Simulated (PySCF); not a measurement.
# Ionisation energy along the 16-electron series

Calculated with PySCF 2.14 and a two-component X2C-1e Hamiltonian (Gaussian nucleus, no Breit or QED terms), each ion in its own even-tempered basis scaled to its charge; GMP2 freezes 1s2 and drops the highest virtual spinors. Values in eV. NIST values: (m) measured, (s) semi-empirical, (t) theoretical.

| ion | configuration | GHF (spin-free) | GMP2 (spin-free) | GHF (screened spin-orbit) | GMP2 (screened spin-orbit) | NIST |
| --- | --- | --- | --- | --- | --- | --- |
| Lr⁸⁷⁺ | [Ne] 3s2 3p4 | 13548.7 | 13550.3 | 13101.1 | 13102.0 | 13090 ± 250 (t) |
| Rf⁸⁸⁺ | [Ne] 3s2 3p4 | 13869.4 | 13871.1 | 13400.3 | 13401.2 | 13400 ± 300 (t) |
| Db⁸⁹⁺ | [Ne] 3s2 3p4 | 14194.6 | 14196.3 | 13703.1 | 13704.0 | 13700 ± 300 (t) |

Between Z = 103 and Z = 105 the GMP2 (screened spin-orbit) value grows as Z to the power 2.34.
